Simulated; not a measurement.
Species: the magnesium ion Mg4+. Configuration: [He] 2s2 2p4. All-electron calculation, non-relativistic Kohn-Sham, r2SCAN, spin-polarised, spherical densities, point nucleus; open shells are filled with parallel spins first; meta-GGA in the generalised Kohn-Sham scheme. Program: a radial shooting solver on a logarithmic mesh with Libxc functionals.

Unscreened Slater integrals over Kohn-Sham orbitals (cm^-1). They are taken over the spin-up orbitals.

F0(2p,2p): 335040
F2(2p,2p): 155840
F0(2p,2s): 319010
G1(2p,2s): 190560
F0(2p,1s): 467190
G1(2p,1s): 65011
F0(2s,2s): 308400
F0(2s,1s): 434710
G0(2s,1s): 36401
F0(1s,1s): 1578400

Derived for the open shells (J is the average intra-shell exchange parameter used in DFT+U). 2p: J = F2/5 = 31170 cm^-1; in LS coupling 1D lies 6 F2/25 = 37400 cm^-1 above 3P.

Time and hardware: the calculation behind this took 0.07 s (wall time) on one thread (processor not recorded).
